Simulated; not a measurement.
Polarisabilities and homonuclear dispersion coefficients (atomic units). Calculated with a radial shooting solver on a logarithmic mesh with Libxc functionals: non-relativistic Kohn-Sham, exchange-only LDA, spin-unpolarised, spherical densities, point nucleus. Response by self-consistent Sternheimer equations with the Hartree and adiabatic exchange-only LDA kernel. For heavy and open-shell atoms this level of theory can miss by tens of per cent. "Uncoupled" leaves out the induced potential. Quadrupole and octupole values are given only where no p, d or f shell is open. The Sternheimer factor gamma scales a distant field gradient at the nucleus by 1 - gamma.

[
 {"species": "Sr", "configuration": "[Kr] 5s2", "alpha1 (bohr^3)": "207.6", "alpha1, uncoupled": "408.4", "alpha2 (bohr^5)": "5947", "alpha3 (bohr^7)": "184300", "C6": "3387", "C8": "493000", "Sternheimer gamma": "5.91", "recommended alpha1": "197.2 +/- 0.2"},
 {"species": "Bi2+", "configuration": "[Hg] 6p1", "alpha1 (bohr^3)": "20.42", "alpha1, uncoupled": "38.60", "alpha2 (bohr^5)": "-", "alpha3 (bohr^7)": "-", "C6": "153.8", "C8": "-", "Sternheimer gamma": "-", "recommended alpha1": "-"},
 {"species": "F", "configuration": "[He] 2s2 2p5", "alpha1 (bohr^3)": "4.535", "alpha1, uncoupled": "5.313", "alpha2 (bohr^5)": "-", "alpha3 (bohr^7)": "-", "C6": "12.44", "C8": "-", "Sternheimer gamma": "-", "recommended alpha1": "3.74 +/- 0.08"},
 {"species": "Po", "configuration": "[Hg] 6p4", "alpha1 (bohr^3)": "53.99", "alpha1, uncoupled": "89.51", "alpha2 (bohr^5)": "-", "alpha3 (bohr^7)": "-", "C6": "-", "C8": "-", "Sternheimer gamma": "-", "recommended alpha1": "44 +/- 4"},
 {"species": "Ne2+", "configuration": "[He] 2s2 2p4", "alpha1 (bohr^3)": "0.8825", "alpha1, uncoupled": "1.116", "alpha2 (bohr^5)": "-", "alpha3 (bohr^7)": "-", "C6": "1.141", "C8": "-", "Sternheimer gamma": "-", "recommended alpha1": "-"},
 {"species": "Ac", "configuration": "[Rn] 6d1 7s2", "alpha1 (bohr^3)": "271.1", "alpha1, uncoupled": "592.0", "alpha2 (bohr^5)": "-", "alpha3 (bohr^7)": "-", "C6": "5694", "C8": "-", "Sternheimer gamma": "-", "recommended alpha1": "203 +/- 12"},
 {"species": "Mo+", "configuration": "[Kr] 4d5", "alpha1 (bohr^3)": "25.30", "alpha1, uncoupled": "38.40", "alpha2 (bohr^5)": "-", "alpha3 (bohr^7)": "-", "C6": "165.6", "C8": "-", "Sternheimer gamma": "-", "recommended alpha1": "-"}
]

Recommended values: Schwerdtfeger and Nagle, table of static dipole polarisabilities (2023 update), measured or computed.

Beside tabulated values, note that relativity, absent from the non-relativistic runs, is large for the heavy elements, and spin-unpolarised runs miss the spin-polarisation part of the exchange energy of open shells.

Timing: 7 timed runs behind this needed 0.16 to 1.2 s of wall time each (median 0.58 s), on one thread (processor not recorded).
